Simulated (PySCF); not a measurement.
Job file and geometry (Å, from GFN2-xTB) of an NMR shielding run on `C(/C(=C\C#C)[C@H](F)Cl)OC`, C$_{7}$H$_{8}$ClFO, GIAO PBE0/pcSseg-1 NMR shielding, non-relativistic, gas phase (PySCF); density fitting, a coarse starting grid and PySCF grid level 2 are the driver's defaults:

```
$ OMP_NUM_THREADS=1 python probes_run.py task.json out

{"job": {"kind": "nmr", "xc": "PBE0", "basis": "pcSseg-1"}, "charge": 0, "multiplicity": 1}
C      2.403468    -2.326712     1.071178
C      2.052541    -1.547546     0.226339
C      1.669387    -0.651881    -0.788529
C      0.619533     0.171593    -0.706723
C     -0.271224     0.277288     0.497833
O     -1.618721     0.159833     0.091967
C     -2.518784     0.256402     1.165835
C      0.258299     1.093682    -1.822844
F      0.844917     0.752260    -2.996989
Cl     0.804796     2.765216    -1.416736
H      2.709346    -3.005980     1.809970
H      2.284401    -0.663309    -1.679341
H     -0.113389     1.255588     0.984435
H     -0.012599    -0.511164     1.219323
H     -2.338743    -0.530946     1.907906
H     -2.443329     1.232253     1.661374
H     -3.514657     0.138809     0.744661
H     -0.824002     1.140931    -1.981316
```

Q: Write the output of this run.

A: 
```
coarse grid: 16360 points
cycle   1  E = -905.8038865441  dE =  1.457e+00  |g| = 7.606e-01  |ddm| = 4.099e+00
cycle   2  E = -905.6880362196  dE =  1.159e-01  |g| = 1.116e+00  |ddm| = 1.613e+00
cycle   3  E = -905.9140324883  dE = -2.260e-01  |g| = 1.215e-01  |ddm| = 1.020e+00
cycle   4  E = -905.9163843497  dE = -2.352e-03  |g| = 7.076e-02  |ddm| = 1.677e-01
cycle   5  E = -905.9175352581  dE = -1.151e-03  |g| = 2.228e-02  |ddm| = 7.127e-02
cycle   6  E = -905.9176406574  dE = -1.054e-04  |g| = 7.641e-03  |ddm| = 2.252e-02
cycle   7  E = -905.9176530584  dE = -1.240e-05  |g| = 2.956e-03  |ddm| = 6.974e-03
cycle   8  E = -905.9176551900  dE = -2.132e-06  |g| = 5.674e-04  |ddm| = 2.854e-03
final grid: 155992 points
cycle   9  E = -905.9954076482  dE = -4.890e-05  |g| = 1.154e-02  |ddm| = 5.608e-02
cycle  10  E = -905.9953878262  dE =  1.982e-05  |g| = 1.583e-02  |ddm| = 1.936e-02
cycle  11  E = -905.9954323884  dE = -4.456e-05  |g| = 1.900e-03  |ddm| = 1.154e-02
cycle  12  E = -905.9954330670  dE = -6.786e-07  |g| = 6.424e-04  |ddm| = 1.889e-03
cycle  13  E = -905.9954331552  dE = -8.820e-08  |g| = 2.462e-04  |ddm| = 6.102e-04
cycle  14  E = -905.9954331701  dE = -1.492e-08  |g| = 4.445e-05  |ddm| = 2.234e-04
cycle  15  E = -905.9954331705  dE = -3.954e-10  |g| = 1.463e-05  |ddm| = 5.266e-05
converged SCF energy = -905.9954331705

GIAO shielding tensors (ppm)
atom      isotropic    diamagn.    paramagn.     s11        s22        s33       span
  0 C       88.026     259.506    -171.480     31.000     43.665    189.412    158.412
  1 C      103.531     252.430    -148.899      3.077      7.690    299.825    296.747
  2 C       71.937     252.728    -180.791    -23.883     75.862    163.831    187.715
  3 C       27.663     261.707    -234.045    -93.101     33.793    142.296    235.398
  4 C      113.398     246.458    -133.060     87.079     94.369    158.747     71.668
  5 O      316.733     397.671     -80.937    285.898    318.486    345.816     59.917
  6 C      125.544     242.514    -116.969     94.042     98.660    183.932     89.889
  7 C       78.722     241.007    -162.285     41.305     78.602    116.259     74.954
  8 F      342.364     470.542    -128.178    260.908    330.753    435.433    174.525
  9 Cl     665.814    1145.726    -479.912    397.963    569.988   1029.490    631.527
 10 H       28.454      34.246      -5.792     24.550     25.156     35.657     11.107
 11 H       25.491      28.706      -3.215     21.185     25.122     30.165      8.980
 12 H       27.650      30.632      -2.982     25.088     27.494     30.369      5.281
 13 H       26.951      32.388      -5.437     22.396     25.624     32.833     10.437
 14 H       28.295      28.664      -0.369     24.345     25.943     34.597     10.252
 15 H       28.300      28.081       0.219     24.306     26.259     34.335     10.029
 16 H       27.756      27.614       0.141     23.643     25.123     34.501     10.858
 17 H       24.576      28.165      -3.590     21.228     24.015     28.485      7.257
```

Q: Turn these shieldings into chemical shifts. Referencing at the same level of theory: TMS for 13C (σref 186.93) and 1H (σref 31.72); H2O for 17O (σref 336.08); 19F (σref 170.95) against CFCl3; 35Cl (σref 949.78) vs HCl.

A: Averaging equivalent atoms: C 3: 159.3; C 2: 115.0; C 7: 108.2; C 0: 98.9; C 1: 83.4; C 4: 73.5; C 6: 61.4; O 5: 19.3; F 8: -171.4; Cl 9: 284; H 17: 7.14; H 11: 6.23; H 13: 4.77; H 12: 4.07; H 14/15/16: 3.60; H 10: 3.26 ppm. Unscaled 19F shifts against computed CFCl3 carry errors that often reach 10 to 50 ppm. Experimental scales use liquid or dissolved standards, which lie at an offset from isolated H2O (liquid H2O: subtract about 36 ppm).

Size and cost of the density-fitted run: 217 basis functions, 100 s wall time on 1 thread of an Arm Neoverse N1, shared host; peak memory 1 GiB.
